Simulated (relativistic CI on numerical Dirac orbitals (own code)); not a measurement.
**Line list: Electric-dipole lines, Rn LI**

Computed by Dirac-Coulomb-Breit CI, separate exchange-only KLI orbitals for each configuration, QED by a radiative potential, unscaled Slater integrals (own radial code, finite nucleus).

CI space (outside the closed core [Ar] 3d10): 4s2 4p6, 4s2 4p5 4d, 4s2 4p5 4f, 4s 4p6 4d, 4s 4p6 4f, 4p6 4d 4f, 4s2 4p5 5s, 4s2 4p5 5p, 4s2 4p5 5d, 4s 4p6 5s, 4s2 4p5 5f, 4s 4p6 5p, 4s2 4p5 5g, 4s 4p6 5d, 4p6 4f 5s, 4s 4p6 5f, 4s2 4p5 6s, 4s2 4p5 6p, 4s 4p6 5g, 4s2 4p5 6d, 4s2 4p5 6f, 4p6 4d2, 4p5 4d3, 4p5 4d2 4f, 4p5 4d2 5s, 4p5 4d2 5p, 4p6 4f2, 4p5 4d 4f2, 4p5 4f3, 4p5 4f2 5s, 4p5 4f2 5p, 4p6 4d 5s, 4p5 4d 4f 5s, 4p5 4d 5s2, 4p5 4d 5s 5p. Double excitations out of closed p, d and f shells are left out; levels of such configurations are missing from the list, as are those of other unlisted configurations, and high levels can miss mixing partners. These lack a partner that the ground configuration has and come out too high: 4s2 4p5 5d, 4s2 4p5 5f, 4s2 4p5 5g, 4s2 4p5 6s, 4s2 4p5 6p.

```
λ vac (nm)                  Lower                   Upper   A (s⁻¹)  E lower (eV)  E upper (eV)
    1.0214   4s2 4p5 4d 3F°_3 [4]   4s2 4p5 5f 3G_4 [117]  1.94e+13        201.11       1415.00
    1.0503   4s2 4p5 4d 3F°_4 [6]   4s2 4p5 5f 3G_5 [123]  2.16e+13        239.66       1420.13
    1.0513   4s2 4p5 4d 1D°_2 [7]   4s2 4p5 5f 1F_3 [128]  1.81e+13        242.95       1422.34
    1.0528  4s2 4p5 4d 3F°_3 [13]   4s2 4p5 5f 3G_4 [268]  2.15e+13        453.96       1631.63
    1.0556   4s2 4p5 4d 3D°_3 [8]   4s2 4p5 5f 3F_4 [129]  1.89e+13        249.73       1424.21
    1.2197   4s2 4p5 4f 3D_1 [14]  4s2 4p5 5g 3F°_2 [168]  3.00e+13        474.80       1491.28
    1.2245   4s2 4p5 4f 3D_2 [15]  4s2 4p5 5g 3F°_3 [170]  2.87e+13        482.23       1494.78
    1.2276   4s2 4p5 4f 3G_4 [16]  4s2 4p5 5g 3H°_5 [171]  3.78e+13        484.83       1494.83
    1.2282   4s2 4p5 4f 3F_3 [17]  4s2 4p5 5g 3G°_4 [173]  3.01e+13        488.82       1498.30
    1.2374   4s2 4p5 4f 1F_3 [19]  4s2 4p5 5g 1G°_4 [174]  3.37e+13        497.25       1499.25
    1.2382   4s2 4p5 4f 3G_5 [18]  4s2 4p5 5g 3H°_6 [172]  3.89e+13        494.10       1495.41
    1.2416   4s2 4p5 4f 3F_4 [20]  4s2 4p5 5g 3G°_5 [175]  3.66e+13        502.81       1501.36
    1.2436   4s2 4p5 4f 1D_2 [21]  4s2 4p5 5g 1F°_3 [176]  3.36e+13        504.49       1501.51
    2.8673      4p6 4d2 1G_4 [42]     4p5 4d3 1G°_4 [211]  6.55e+12       1170.29       1602.70
    2.8690       4s2 4p6 1S_0 [1]   4s2 4p5 4d 1P°_1 [11]  5.75e+12          0.00        432.16
    3.4166   4s2 4p5 4d 3F°_3 [4]     4s 4p6 4d 3D_2 [23]  2.44e+12        201.11        564.00
    3.4351   4s2 4p5 4d 3F°_4 [6]     4s 4p6 4d 3D_3 [24]  2.18e+12        239.66        600.60
    4.3700   4s2 4p5 4d 3F°_3 [4]    4s2 4p5 4f 3G_4 [16]  7.59e+11        201.11        484.83
    4.5685       4s2 4p6 1S_0 [1]    4s2 4p5 4d 1P°_1 [9]  1.61e+12          0.00        271.39
    4.8729   4s2 4p5 4d 3F°_4 [6]    4s2 4p5 4f 3G_5 [18]  5.89e+11        239.66        494.10
```

Terms are leading LS components. Brackets give the number of a level in order of energy, since labels repeat. The list gives strong lines, with weight on those to low levels, without lines whose two gauges differ by over a factor of 2.5, among the lowest 400 of 2891 levels, so that lines to higher ones, which can be the strongest, are missing. Levels whose partners in the same complex of configurations lie outside the list can be far off, and so can their lines. Rates are taken at the computed energies, electric ones in the length gauge.

At this charge energies of transitions that change n are usually good to better than 1 %, and those within a shell (Δn = 0) to a few per cent.

LS names give the leading component of a level, which can be under half, so a name can repeat, a term be missing and a line seem to break the LS rules.

The calculation behind this took 4.2 s of wall time on one thread of Arm Neoverse V1. The host was shared, so the time is rough.
